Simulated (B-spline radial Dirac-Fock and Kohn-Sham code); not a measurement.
Level of theory: Dirac-Fock (average of configuration) total-energy differences with a finite nucleus, the Breit interaction including its frequency dependence, and self-energy and vacuum-polarisation corrections; an atomic code on a B-spline grid. Free atoms and ions in their tabulated ground configurations, energies from the vacuum level.

Q: Order these levels by binding energy, lowest first.
A. W²⁺ 2p1/2
B. No⁵⁺ 3s
C. Po³⁺ 2p3/2
D. Lu⁶⁺ 2p1/2
E. Bk³⁺ 3p1/2
F. Hg⁶⁺ 2p1/2

A: E (6183.7 eV), B (7765.2 eV), D (10450.2 eV), A (11568.5 eV), C (13848.9 eV), F (14310.3 eV).

Values without a named source are computed, but for edge energies of neutral atoms, which are taken from tables.
